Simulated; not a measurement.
The numbers below are computed, except where a source is named.
Valence configurations of No I (all share [Rn]). Code: a radial shooting solver on a logarithmic mesh with Libxc functionals. Model: scalar-relativistic Kohn-Sham, r2SCAN, spin-polarised, spherical densities, finite nucleus; open shells are filled with parallel spins first (spin-orbit coupling, left out, can overturn this in heavy ions); meta-GGA in the generalised Kohn-Sham scheme; Fermi nuclear charge, rms radius 5.9 fm (estimated from 0.836 A^(1/3) + 0.57 fm). Energies are relative to 5f14 7s2; eigenvalues in eV for spin up.

valence           E (eV)  moment (Bohr magnetons)    e(5f)   e(6d)   e(7p)   e(7s)
5f14 7s2           0.000                        0   -6.046       -       -  -4.212
5f14 7s1.5 7p0.5   1.603                        1   -7.058       -  -1.453  -5.100
5f14 6d0.5 7s1.5   1.878                        1   -6.194  -0.500       -  -4.667
5f14 6d1 7s1       3.294                        2   -6.137  -0.754       -  -4.955
5f13.5 7s2 7p0.5   3.437                        1  -10.247       -  -1.548  -5.491
5f14 7p2           6.640                        2   -9.664       -  -2.608       -
5f13 6d1 7s2       7.735                        2  -11.751  -1.568       -  -5.380
5f13 7s2 7p1       8.384                        2  -14.474       -  -2.221  -6.683
5f13 6d1 7s1 7p1  10.682                        4  -13.312  -3.000  -2.234  -6.863
5f12 7s2 7p2      23.081                        4  -23.073       -  -3.360  -8.916

NIST lists [Rn] 5f14 7s2 as the ground configuration; this level of theory agrees among the configurations tried. The energies are those of spherical high-spin densities, not of single terms.

Cost: 10 timed runs behind this took 0.47 to 0.56 s of wall time each (median 0.52 s), on one thread of Intel Xeon Platinum 8259CL. The hosts were shared with other jobs.
